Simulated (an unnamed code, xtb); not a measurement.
One start relaxed at several levels (xtb for GFN2-xTB, else the unnamed code in def2-TZVPD; correlated levels with the program's default frozen cores; the unnamed code runs restricted): [CH3]−, start shape: pyramidal, angles summing to 284°.

```xyz
4

C      0.1339     0.2838     0.2987
H     -0.0934     0.5854    -0.7237
H     -0.7804    -0.2967     0.4222
H      0.7399    -0.5725     0.0029
```
Charge -1, spin multiplicity 1.

Bonds are judged by distance (1.2 times the sum of covalent radii, 1.32 for bridging hydrogen, 1.5 where pieces are held stiffly; atoms across a flat four-ring of two O, N, S or halogen bridges, and doubly bridged s-block atoms, are not joined).

```tsv
level	first stationary point	lowering from it (kcal/mol)	final structure	point group	C–H bonds (Å)	lowest mode (cm⁻¹)	rough cost (core-s, shared machine)
GFN2-xTB	minimum	0.0	same bonds, pyramidal, angles summing to 305°	C3v	1.146	1317	-
HF	minimum	0.0	same bonds, pyramidal, angles summing to 318°	C3v	1.102	1034	3
MP2	minimum	0.0	same bonds, pyramidal, angles summing to 316°	C3v	1.108	990	9
CCSD(T)	minimum	0.0	same bonds, pyramidal, angles summing to 314°	C3v	1.115	1009	50
```
